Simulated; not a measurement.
Consider the formal exchange of groups at the Si–Si bond: `F[C@H]1O[Si@H]1[SiH3]` + `CO[SiH](N)Cl` → `CO[Si](N)([SiH3])Cl` + `FC1O[SiH2]1`.

Program: an electronic-structure code. Geometries: PBE0-D4/def2-TZVP. ΔE: electronic, gas phase. CBS: MP2 limit from def2 TZ/QZ plus the TZ coupled-cluster correction, frozen cores. DFT in def2-TZVPP. Each species was taken in one conformer, which may not be the lowest.

`F[C@H]1O[Si@H]1[SiH3]`:

Z-matrix (Å, degrees):
```
C
O 1 1.407
Si 1 1.829 2 61.6
F 1 1.362 2 112.8 3 114.1
H 1 1.089 2 114.1 3 -120.6
Si 3 2.329 1 120.6 2 98.3
H 3 1.485 1 120.1 2 -95.8
H 6 1.487 3 108.5 1 112.8
H 6 1.482 3 109.0 1 -7.4
H 6 1.486 3 109.7 1 -128.2
```

`CO[SiH](N)Cl`:

Cartesian coordinates in Å:
```
C 0.271 -0.862 1.689
O 0.614 -0.404 0.399
Si -0.364 0.503 -0.540
N 0.311 0.842 -2.052
Cl -2.103 -0.557 -0.845
H -0.551 -1.583 1.645
H -0.024 -0.034 2.344
H 1.146 -1.350 2.119
H -0.698 1.762 0.159
H 1.021 1.549 -2.151
H 0.376 0.135 -2.766
```

`CO[Si](N)([SiH3])Cl`:

Cartesian coordinates in Å:
```
C 0.559 0.921 -2.103
O 0.694 0.712 -0.710
Si -0.409 -0.031 0.232
N -0.822 -1.569 -0.378
Si 0.488 0.057 2.383
Cl -2.208 0.996 0.199
H 1.538 1.189 -2.501
H -0.141 1.737 -2.302
H 0.201 0.018 -2.607
H -1.778 -1.880 -0.397
H -0.166 -2.332 -0.385
H -0.506 -0.483 3.350
H 0.835 1.450 2.766
H 1.715 -0.784 2.453
```

`FC1O[SiH2]1`:

Z-matrix (Å, degrees):
```
C
O 1 1.418
Si 1 1.819 2 61.0
F 1 1.360 2 112.6 3 113.9
H 1 1.089 2 113.7 3 -121.2
H 3 1.476 1 120.6 2 99.0
H 3 1.478 1 123.6 2 -96.1
```

```tsv
species	r2SCAN-D4 energy (Eh)
`F[C@H]1O[Si@H]1[SiH3]`	-795.09926
`CO[SiH](N)Cl`	-921.46469
`CO[Si](N)([SiH3])Cl`	-1212.14174
`FC1O[SiH2]1`	-504.41859
```

Q: Work out ΔE.

A: ΔE = (-1212.14174) + (-504.41859) − (-795.09926) − (-921.46469) = 0.00362 Eh = +9.5 kJ/mol. CCSD(T)/CBS gives +7.8 kJ/mol.

Largest T1 diagnostic among the species: 0.016.

The D4 term adds −4.9 kJ/mol with B3LYP and −2.9 kJ/mol with PBE0; it sums over pairs of atoms, weighted by their polarisabilities, and B3LYP, whose exchange is more repulsive, gets the larger term.

B3LYP here is the variant with VWN-RPA as its local correlation; programs differ in this.

Wall times of runs on species here (7 to 14 atoms): PBE0-D4/def2-TZVPP single point (4 runs), 1.8 to 3.2 s each on 2 to 4 threads, plus one NVIDIA H100 GPU for one of the runs; r2SCAN-D4/def2-TZVPP single point (4 runs), 2.7 to 4.9 s each on 2 to 4 threads, plus one NVIDIA H100 GPU for one of the runs; CCSD(T)/def2-TZVPP single point (4 runs), 7 s to 2.9 min each on 2 to 4 threads, plus one NVIDIA H100 GPU for one of the runs; PBE0-D4/def2-TZVP vibrational analysis (2 runs), 78 s to 2.7 min each on 2 to 4 threads. They ran on various AMD EPYC and Arm Neoverse processors. The hosts and some GPUs were shared, and the program was a development build.
